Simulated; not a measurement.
Reaction (ligand exchange at a Ge–N bond): `[NH2][GeH]([OH])[F]` + CH₃OH → `C[O][GeH]([OH])[F]` + NH₃

Computed with an electronic-structure code on PBE0-D4/def2-TZVP structures; ΔE is electronic, products minus reactants. CCSD(T)/CBS adds triple-zeta CCSD(T) − MP2 to the extrapolated MP2 energy (def2 sets, frozen cores). This one scheme is used for every species. DFT in def2-TZVPP. For Ge outer-core shells are correlated without core-valence functions, which leaves a few kJ/mol of doubt a bond. Scalar relativity is left out up to krypton. One conformer a species, not always the lowest.

```
             level  ΔE (kJ/mol)
         r2SCAN-D4        -26.1
           ωB97X-V        -24.9
           ωB97M-V        -24.1
            B2PLYP        -25.1
               PBE        -20.9
    MP2/def2-QZVPP        -25.2
SCS-MP2/def2-QZVPP        -25.6
    CCSD/CBS(def2)        -22.9
```

**Question.** What does CCSD(T)/CBS give? (An estimate is asked.)

**Answer.** The calculation gave: -24.2 kJ/mol. The listed levels differ from it by -1.9, -0.7, 0.1, -0.9, 3.3, -1.0, -1.4, 1.3 kJ/mol.

Largest T1 diagnostic among the species: 0.012.

The D4 term adds −3.1 kJ/mol with B3LYP and −1.9 kJ/mol with PBE0; it sums over pairs of atoms, weighted by their polarisabilities, and B3LYP, whose exchange is more repulsive, gets the larger term.

B3LYP here is the variant with VWN-RPA as its local correlation; programs differ in this.

CCSD(T)/CBS has its own doubt, a few kJ/mol and more with outer-core shells, so smaller differences from it don't rank the levels.

Wall-clock times of runs on species here (4 to 10 atoms): PBE0-D4/def2-TZVPP single point (4 runs), 0.46 to 4 s each; CCSD(T)/def2-QZVPP single point (2 runs), 10 to 87 s each. They ran on 2 threads of AMD EPYC 7R13 or Arm Neoverse V1 (where recorded). Some hosts were shared, so the times are rough. The program was a development build.
